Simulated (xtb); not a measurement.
The aim was a calculation of H9Si4, charge +1, singlet, geometry from GFN2-xTB (a state made from the parent by changing its charge) with GFN2-xTB with ALPB(water) in xtb 6.7.1.

Here is a job for xtb.
```
$ xtb mol.xyz --gfn 2 --chrg 1 --uhf 0 --alpb water --iterations 3 --json

# file mol.xyz
13

Si    -0.68083034     2.28875918    -0.02494311
Si    -0.00341551    -0.00027584     0.00687357
Si     2.28921771    -0.55969711     0.36701229
Si    -1.60729921    -1.73017417    -0.34591088
H     -0.05332715     2.90115793    -1.19659514
H     -0.21163880     2.90455541     1.21691080
H     -2.14014748     2.36088778    -0.12008547
H      3.10039517     0.26649167    -0.52776093
H      2.48831740    -1.98171584     0.08027516
H      2.57458270    -0.26589372     1.77184944
H     -1.13656451    -2.95200198     0.30822460
H     -1.70060861    -1.90864935    -1.79505491
H     -2.88842596    -1.30540053     0.21979051
```

What the program printed (banner, timings and long lists left out):

```
          :  Broyden damping             0.4000000          :
          :  net charge                          1          :
          :  unpaired electrons                  0          :
          ...................................................
ERROR STOP

Error termination. Backtrace:

 iter      E             dE          RMSdq      gap      omega  full diag
   1    -11.1411787 -0.111412E+02  0.912E+00    1.81       0.0  T
   2    -11.2132469 -0.720682E-01  0.642E+00    1.72       1.0  T
   3    -11.2152344 -0.198748E-02  0.256E+00    1.81       1.0  T

   *** convergence criteria cannot be satisfied within 3 iterations ***

         #    Occupation            Energy/Eh            Energy/eV
      -------------------------------------------------------------
         1        2.0000           -0.8507908             -23.1512
       ...           ...                  ...                  ...
         6        2.0000           -0.4612649             -12.5517
         7        2.0000           -0.4609100             -12.5420
         8        2.0000           -0.4604670             -12.5299
         9        2.0000           -0.4601138             -12.5203
        10        2.0000           -0.4579479             -12.4614
        11        2.0000           -0.4098773             -11.1533
        12        2.0000           -0.4094315             -11.1412 (HOMO)
        13                         -0.3429205              -9.3313 (LUMO)
        14                         -0.2725714              -7.4170
        15                         -0.2717116              -7.3936
        16                         -0.2693722              -7.3300
        17                         -0.2397709              -6.5245
       ...                                ...                  ...
        45                          0.8643372              23.5198
      -------------------------------------------------------------
                  HL-Gap            0.0665110 Eh            1.8099 eV
             Fermi-level           -0.3761760 Eh          -10.2363 eV

########################################################################
[ERROR] Program stopped due to fatal error
-3- Single point calculation terminated
-2- xtb_calculator_singlepoint: Electronic structure method terminated
-1- scf: Self consistent charge iterator did not converge
########################################################################

abnormal termination of xtb
```

Q: Why isn't this the intended calculation, and what should change?

A: --iterations 3 is too few SCF cycles. The run doesn't converge: `-1- scf: Self consistent charge iterator did not converge`. Mend: leave the default.
```diff
-$ xtb mol.xyz --gfn 2 --chrg 1 --uhf 0 --alpb water --iterations 3 --json
+$ xtb mol.xyz --gfn 2 --chrg 1 --uhf 0 --alpb water --json
```
The mended run converges to -11.12276 Eh.
